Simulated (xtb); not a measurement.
MoO3 (SMILES [O]=[Mo](=[O])=[O]), singlet, from a rough starting geometry (GFN-xTB shapes and energies of metal compounds can be far from the true ones).

Here is a job for xtb.
```
$ xtb mol.xyz --gfn 2 --opt vtight --json

# file mol.xyz
4

Mo    -0.01788582     0.00018911    -0.00895537
O     -1.14080158    -1.17328714    -0.10818006
O     -0.11224807     1.32250432    -0.98703117
O      1.22866129    -0.10016558     1.08753482
```

Question: What does this run give for the total energy at the end of the optimisation, HOMO-LUMO gap?

Answer: 
```json
{
  "total_energy_at_the_end_of_the_optimisation": "-14.198952 Ha",
  "HOMO-LUMO gap": "0.07 eV"
}
```

The molecule starts nearly planar and stays so, and no frequencies were run, so this may be a saddle point; the real molecule is pyramidal. The two frontier orbitals are fractionally filled (1.60 and 0.40 electrons), so the tiny gap isn't that of a proper closed-shell singlet.
